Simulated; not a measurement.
Values are calculated unless marked as measured or tabulated.
All-electron atom: neutral chromium in [Ar] 3d5 4s1 (the NIST ground configuration).

Level of theory: non-relativistic Kohn-Sham, BLYP, spin-polarised, spherical densities, point nucleus; open shells are filled with parallel spins first (a radial shooting solver on a logarithmic mesh with Libxc functionals).

Energy parts (eV):
total: -28422.270
kinetic: 28400.563
electron-nucleus: -67552.583
Hartree: 12057.804
exchange-correlation: -1328.054

Orbitals (lengths in bohr, moments of r in powers of bohr; r(max) is where P^2 peaks):
\begin{tabular}{lrrrr}
orbital & occ. & eigenvalue (eV) & r(max) & <r^2> \\ \hline
1s up & 1 & -5834.725 & 0.04224 & 0.005526 \\
1s down & 1 & -5834.708 & 0.04224 & 0.005526 \\
2s up & 1 & -657.1001 & 0.2462 & 0.1037 \\
2s down & 1 & -655.4875 & 0.2460 & 0.1033 \\
2p up & 3 & -558.2984 & 0.1987 & 0.08395 \\
2p down & 3 & -557.0698 & 0.1985 & 0.08357 \\
3s up & 1 & -73.0010 & 0.7831 & 0.9570 \\
3s down & 1 & -68.7274 & 0.7839 & 0.9654 \\
3p up & 3 & -45.6554 & 0.7995 & 1.110 \\
3p down & 3 & -41.4864 & 0.8011 & 1.129 \\
3d up & 5 & -3.5740 & 0.8318 & 3.035 \\
4s up & 1 & -4.1691 & 2.719 & 13.25 \\
4p up & 0 & -1.0365 & 3.770 & 31.68 \\
\end{tabular}

The highest occupied level is 3d up at -3.574 eV. Summed over all electrons, <r^2> = 37.79 bohr^2, which gives a Langevin (diamagnetic) susceptibility term of -29.9 x 10^-6 cm^3/mol. The spin density at the nucleus is 2.622 e/bohr^3 (1s 0.012, 2s -1.242, 3s 0.557, 4s 3.296), a Fermi contact field of 137 T. The density falls to 0.001 e/bohr^3 at r = 4.42 bohr. The electron density at the nucleus is 9327 e/bohr^3. Spin moment in Bohr magnetons: 6. Virial ratio -V/T = 2.00076.

Run on one thread of a shared host, so times are rough (Arm Neoverse N1): 0.22 s of CPU time, 0.22 s wall, 15 iterations on 2725 mesh points.
